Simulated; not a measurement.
`BrB1C[SiH2]1` + `BO[SiH3]` → `B1C[SiH2]1` + `BO[SiH2]Br`  (redistribution)

Gas-phase electronic energies from the program, PBE0-D4/def2-TZVP geometries. CBS: MP2 limit from def2 TZ/QZ plus the TZ coupled-cluster correction, frozen cores. For Br outer-core shells are correlated without core-valence functions, which leaves a few kJ/mol of doubt a bond. Scalar relativity is left out up to krypton. Each species was taken in one conformer, which may not be the lowest.

```tsv
species	CCSD(T)/CBS(def2) energy (Eh)
`BrB1C[SiH2]1`	-2927.62200
`BO[SiH3]`	-392.11480
`B1C[SiH2]1`	-354.85519
`BO[SiH2]Br`	-2964.89003
```

(1) Work out ΔE.

Largest T1 diagnostic among the species: 0.014.

Answers

(1) ΔE = (-354.85519) + (-2964.89003) − (-2927.62200) − (-392.11480) = -0.00842 Eh = -22.1 kJ/mol.

At CCSD(T), def2-SVP lies +19.3 kJ/mol from the extrapolated value and def2-TZVPP +5.5 kJ/mol. Leaving LDA and LC-ωPBE aside and taking each functional with its dispersion term where it has one, the values, not all of them listed here, spread over 7.4 kJ/mol, from ωB97M-V to revPBE-D4.

Wall-clock times of runs on species here (8 atoms): revPBE-D4/def2-TZVPP single point (4 runs), 0.8 to 2.4 s each; PBE0-D4/def2-TZVP vibrational analysis (4 runs), 25 s to 2.4 min each. They ran on 2 to 4 threads of Arm Neoverse V2. The hosts were shared, so the times are rough. The program was a development build.
